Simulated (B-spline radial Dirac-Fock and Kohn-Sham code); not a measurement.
# Electron momentum distribution of Md⁸⁺: Compton profiles

System: the Md⁸⁺ ion, [Rn] 5f7.

Model: the impulse approximation on Dirac-Fock densities. Program: an atomic code on a B-spline grid. pz is in atomic units of momentum; subshell profiles are per electron, for a selection of subshells; open shells are spread over both j values by their weights.

```
 pz   J total  J 1s1/2   J 3p1/2   J 6p3/2
0.8     7.498  0.00635    0.0293     0.270
  1     7.158  0.00635    0.0293     0.235
1.2     6.778  0.00635    0.0293     0.193
1.4     6.392  0.00635    0.0293     0.148
1.6     6.031  0.00635    0.0293     0.106
1.8     5.710  0.00635    0.0293    0.0734
  2     5.434  0.00635    0.0293    0.0498
2.5     4.877  0.00635    0.0293    0.0251
  3     4.373  0.00634    0.0292    0.0228
  4     3.363  0.00633    0.0291    0.0167
  5     2.598  0.00632    0.0288   0.00674
  7     1.853  0.00629    0.0274   0.00255
 10     1.226  0.00622    0.0236   0.00130
 15    0.6235  0.00607    0.0142  0.000282
 20    0.3611  0.00586   0.00644  0.000200
 30    0.1489  0.00531   0.00129  2.58e-05
 40   0.07317  0.00467   0.00103  1.96e-05
 60   0.02454  0.00337  0.000663  8.57e-06
100  0.006144  0.00156  0.000126    < 1e-6
```

**Question.** What is the peak value J(0), and which subshell contributes most to it?

**Answer.** J(0) = 8.089. The 6p3/2 subshell gives the largest part, 15 %.

Mean momentum ⟨p⟩ by subshell (a.u.): 1s1/2 135, 2s1/2 47.9, 2p1/2 61.5, 2p3/2 46.2, 3s1/2 23.2, 3p1/2 27.6, 3p3/2 23.0, 3d3/2 27.6, 3d5/2 26.4, 4s1/2 12.5, 4p1/2 14.1, 4p3/2 12.2, 4d3/2 13.8, 4d5/2 13.3, 4f5/2 14.8, 4f7/2 14.5, 5s1/2 6.54, 5p1/2 7.07, 5p3/2 6.20, 5d3/2 6.44, 5d5/2 6.20, 5f5/2 5.71, 5f7/2 5.61, 6s1/2 3.13, 6p1/2 3.28, 6p3/2 2.85.

Values without a named source are computed, but for edge energies of neutral atoms, which are taken from tables.
